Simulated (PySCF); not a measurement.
Ga(H)(F)2(NH3) (F2GaH4N), SMILES N.[F][GaH][F] (of its parts, which are bonded in the computed structure), neutral, multiplicity 1.

Coordinates come from a ωB97X-D3(BJ)/def2-SVP optimisation.

The numbers are results of PySCF with ωB97X-D3(BJ)/def2-SVP, not measurements.

Frequencies are harmonic and unscaled.

Q: Estimate the vibrational spectrum. (Estimate from the structure and the level; the computed values follow.)

A: 
| mode | ν (cm⁻¹) | IR (km/mol) | moving atoms (share of kinetic energy) |
|---|---|---|---|
| 1 | 122 | 4.3 | F 42 %, H 26 %, N 24 % |
| 2 | 149 | 0.4 | H 92 % |
| 3 | 167 | 29.9 | F 48 %, H 18 %, Ga 17 %, N 17 % |
| 4 | 204 | 19.4 | F 78 %, Ga 20 % |
| 5 | 385 | 24.3 | N 61 %, Ga 22 %, H 16 % |
| 6 | 546 | 82.5 | H 87 % |
| 7 | 576 | 24.3 | H 84 %, N 9 % |
| 8 | 659 | 30.8 | H 56 %, F 34 % |
| 9 | 666 | 71.8 | H 80 %, F 12 % |
| 10 | 672 | 116.6 | F 50 %, H 30 %, Ga 15 % |
| 11 | 697 | 131.3 | F 61 %, Ga 27 %, H 11 % |
| 12 | 1190 | 206.0 | H 82 %, N 18 % |
| 13 | 1610 | 28.4 | H 95 % |
| 14 | 1635 | 26.0 | H 95 % |
| 15 | 2062 | 138.4 | H 99 % |
| 16 | 3497 | 26.5 | H 98 % |
| 17 | 3620 | 75.9 | H 92 %, N 8 % |
| 18 | 3642 | 60.7 | H 92 %, N 8 % |
